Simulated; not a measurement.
`C=C=C([SiH3])[SiH3]` + `C[O][Zn][OH]` → `C[O][Zn][O][SiH3]` + `C=C=C[SiH3]`  (ligand exchange at the Si–C bond)

Isolated molecules relaxed with PBE0-D4/def2-TZVP; ΔE leaves out vibrations. CCSD(T)/CBS adds triple-zeta CCSD(T) − MP2 to the extrapolated MP2 energy (def2 sets, frozen cores). Functionals use def2-TZVPP. Scalar relativity is left out up to krypton. Each species was taken in one conformer, which may not be the lowest.

```
   level  ΔE (kJ/mol)
BHLYP-D4        -97.3
PBE-QIDH        -87.3
```

(1) What does CCSD(T)/CBS give? (Estimate.)

Largest T1 diagnostic among the species: 0.017.

Results:

(1) The calculation gave: -88.3 kJ/mol. The listed levels differ from it by -9.0, 1.0 kJ/mol.

At CCSD(T), def2-SVP lies −12.6 kJ/mol from the extrapolated value and def2-TZVPP −1.9 kJ/mol. The D4 term adds +7.4 kJ/mol with B3LYP and +4.2 kJ/mol with PBE0; it sums over pairs of atoms, weighted by their polarisabilities, and B3LYP, whose exchange is more repulsive, gets the larger term.

B3LYP here is the variant with VWN-RPA as its local correlation; programs differ in this.

Wall-clock times of runs on species here: CCSD(T)/def2-TZVPP single point (2 runs), 93 s to 3.4 min each. They ran on 2 to 4 threads of Arm Neoverse V1 or Arm Neoverse V2. Shared hosts; development build.
